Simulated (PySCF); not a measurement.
## Potential energy of BiAt along the bond

Set-up: Bi def2-SVP with ECP60, At def2-SVP with ECP60; scalar-relativistic core potentials (PySCF 2.14). Energies in eV from Bi + At in their ground configurations at the same level. State: ³Σ⁻ (triplet), unpaired electrons π ↑↑.

All columns are PBE0. A positive dipole means Bi(−)At(+).

| R (Å) | E (eV) | μ (D) | Mulliken charge on Bi (basis-dependent) | HOMO (eV) | LUMO (eV) | Mayer bond order | ⟨S²⟩ |
| --- | --- | --- | --- | --- | --- | --- | --- |
| 2.490 | -0.984 | -0.37 | 0.09 | -5.43 | -2.49 | 1.34 | 2.00 |
| 2.606 | -1.617 | -0.88 | 0.13 | -5.60 | -2.62 | 1.28 | 2.00 |
| 2.721 | -1.945 | -1.39 | 0.17 | -5.76 | -2.74 | 1.23 | 2.01 |
| 2.808 | -2.053 | -1.76 | 0.19 | -5.88 | -2.83 | 1.19 | 2.01 |
| 2.895 | -2.077 | -2.13 | 0.21 | -5.98 | -2.91 | 1.15 | 2.01 |
| 2.982 | -2.040 | -2.48 | 0.22 | -6.08 | -2.99 | 1.12 | 2.01 |
| 3.098 | -1.925 | -2.93 | 0.24 | -6.20 | -3.09 | 1.08 | 2.01 |
| 3.242 | -1.717 | -3.45 | 0.26 | -6.31 | -3.34 | 1.03 | 2.03 |
| 3.416 | -1.426 | -3.97 | 0.27 | -6.38 | -3.72 | 0.96 | 2.06 |
| 3.648 | -1.044 | -4.37 | 0.27 | -6.41 | -4.11 | 0.83 | 2.17 |

A fit through these points gives, at Re = 2.881 Å, μ = -2.07 D and dμ/dR = -4.18 D/Å; the reduced mass is 104.7 u.

**Question.** How strong is the fundamental in the double-harmonic approximation, I = 42.26·(dμ/dR)²/μred km/mol?

**Answer.** I = 42.26·(-4.18)²/104.7 = 7.05 km/mol at PBE0.

⟨S²⟩ of the unrestricted solution departs from its pure value on part of the curve, where spin states mix. Spin–orbit coupling is left out, which matters for elements this heavy, above all for dissociation energies. The state is the lowest determinant that a PBE0 search found; another state may lie lower at other levels.
